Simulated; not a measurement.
Reaction (cleavage of the As–Ga bond): `[NH2][GaH][AsH2]` + acetic acid → `CC(=O)O[AsH2]` + `[NH2][GaH2]`

Program: an electronic-structure code. Geometries: PBE0-D4/def2-TZVP. ΔE: electronic, gas phase. CCSD(T)/CBS adds triple-zeta CCSD(T) − MP2 to the extrapolated MP2 energy (def2 sets, frozen cores). For As, Ga outer-core shells are correlated without core-valence functions, which leaves a few kJ/mol of doubt a bond. Scalar relativity is left out up to krypton. Each species was taken in one conformer, which may not be the lowest.

```csv
species,CCSD(T)/CBS(def2) energy (Eh)
`[NH2][GaH][AsH2]`,-4216.68718
`CC(=O)O`,-228.87529
`CC(=O)O[AsH2]`,-2464.47320
`[NH2][GaH2]`,-1981.05479
```

Work out ΔE.

ΔE = (-2464.47320) + (-1981.05479) − (-4216.68718) − (-228.87529) = 0.03448 Eh = +90.5 kJ/mol.

Largest T1 diagnostic among the species: 0.015.

Leaving LDA and LC-ωPBE aside and taking each functional with its dispersion term where it has one, the values, not all of them listed here, spread over 28.1 kJ/mol, from B97M-V to HSE06-D4. From PBE to PBE0 (25 % exact exchange), in def2-TZVPP and without D4, ΔE moves by +7.3 kJ/mol.

Wall times of runs on species here: PBE0-D4/def2-TZVP vibrational analysis (4 runs), 11 s to 2.8 min each. They ran on 2 to 4 threads of various AMD EPYC, Arm Neoverse and Intel Xeon processors (where recorded). Some shared hosts; development build.
